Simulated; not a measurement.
Reactions of C7H12 (`CCC#CCCC`).

Computed with an electronic-structure code on PBE0-D4/def2-TZVP structures; ΔE is electronic, products minus reactants. CCSD(T)/CBS is the MP2 limit (def2-TZVPP, def2-QZVPP) plus CCSD(T) − MP2 in def2-TZVPP, frozen cores. This one scheme is used for every species, atoms too. For atomizations the MP2-based limit and the directly extrapolated one differ by several kJ/mol either way, and by 10 to 25 for some Ge, Se and Sn compounds, so smaller differences from it don't rank the levels. DFT in def2-TZVPP. No spin–orbit coupling; open shells (•) take unrestricted orbitals. Spin–orbit coupling would lower the free atoms: a little for C. def2 core potentials past Kr. For Sn, Te outer-core shells are correlated without core-valence functions, so the limit isn't a true one: a few kJ/mol of doubt a bond, and 10 to 20 or more in all where bonds break to atoms. One conformer a species, not always the lowest.

```csv
reaction,ωB97X-V (eV),CCSD(T)/CBS(def2) (eV)
`CCC#CCCC` → `CC1=C(C)CCC1`,-1.43,-1.31
`CCC#CCCC` → 7 C• + 12 H•,81.80,81.71
`CCC#CCCC` + `CCCCSC` → `CCCCSCCCC` + `C#CCC`,0.21,0.16
`CCC#CCCC` + `[SiH3][SiH2][TeH]` → `C[Te][SiH2][SiH3]` + `CCC#CCC`,-0.01,-0.08
`CCC#CCCC` + `NCCN` → `CCC(N)CN` + `CC#CCC`,-0.11,-0.11
`CCC#CCCC` → `C[C@@]12CCC[C@@H]1C2`,-1.17,-0.92
`CCC#CCCC` + `CCCC` → `CCCC#CCCCC` + ethane,-0.02,-0.03
`CCC#CCCC` → `CCC1C=CCC1`,-1.18,-1.09
`CCC#CCCC` + `B[CH2][SnH3]` → `B[CH2][SnH2][CH3]` + `CC#CCCC`,-0.27,-0.36
`CCC#CCCC` + CH₄ → `CCC#CCC` + ethane,0.10,0.11
```

Largest T1 diagnostic: 0.012, for `B[CH2][SnH3]`.

Wall-clock times of runs on species here (5 to 27 atoms): PBE0-D4/def2-TZVPP single point (20 runs), 0.25 to 22 s each on 2 to 5 threads, plus one NVIDIA H100 GPU for 10 of the runs; CCSD(T)/def2-QZVPP single point (2 runs), 4.8 s to 4.8 min each on 2 threads. They ran on various AMD EPYC, Arm Neoverse and Intel Xeon processors (where recorded). Some hosts and some GPUs were shared, and the program was a development build.
